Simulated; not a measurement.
Species: As2+. Configuration: [Ar] 3d10 4s2 4p1.

Calculated with a radial shooting solver on a logarithmic mesh with Libxc functionals: scalar-relativistic Kohn-Sham, BLYP, spin-polarised, spherical densities, point nucleus; open shells are filled with parallel spins first.

Energy parts (Ry):
total: -4520.48419
kinetic: 4607.85385
electron-nucleus: -10847.47734
Hartree: 1886.09418
exchange-correlation: -166.95488

Orbitals (lengths in bohr, moments of r in powers of bohr; <r^-3> diverges for s and p1/2; r(max) is where P^2 peaks; r(90%) holds 90 % of the orbital's charge):
orbital,occ.,eigenvalue (Ry),r(max),r(90%),<r^-3>
1s up,1,-863.1778,0.02973,0.0813,-
1s down,1,-863.1737,0.02973,0.0813,-
2s up,1,-110.8658,0.1701,0.314,-
2s down,1,-110.8639,0.1701,0.314,-
2p up,3,-97.42967,0.1362,0.289,1107
2p down,3,-97.42607,0.1363,0.289,1107
3s up,1,-15.53045,0.5215,0.894,-
3s down,1,-15.52514,0.5215,0.894,-
3p up,3,-11.37631,0.5206,0.947,153.6
3p down,3,-11.37020,0.5207,0.947,153.6
3d up,5,-4.54408,0.4760,1.13,16.97
3d down,5,-4.53462,0.4760,1.13,17.01
4s up,1,-2.48954,1.565,2.66,-
4s down,1,-2.41788,1.556,2.67,-
4p up,1,-1.69656,1.820,3.20,12.43
4p down,0,-1.62488,1.816,3.25,12.36
4d up,0,-0.75227,2.845,5.13,0.6994
5s up,0,-0.79829,4.012,6.18,-

The highest occupied level is 4p up at -23.083 eV. The density falls to 0.001 e/bohr^3 at r = 3.56 bohr.

Time and hardware: the run behind this took 0.36 s on one thread (processor not recorded).
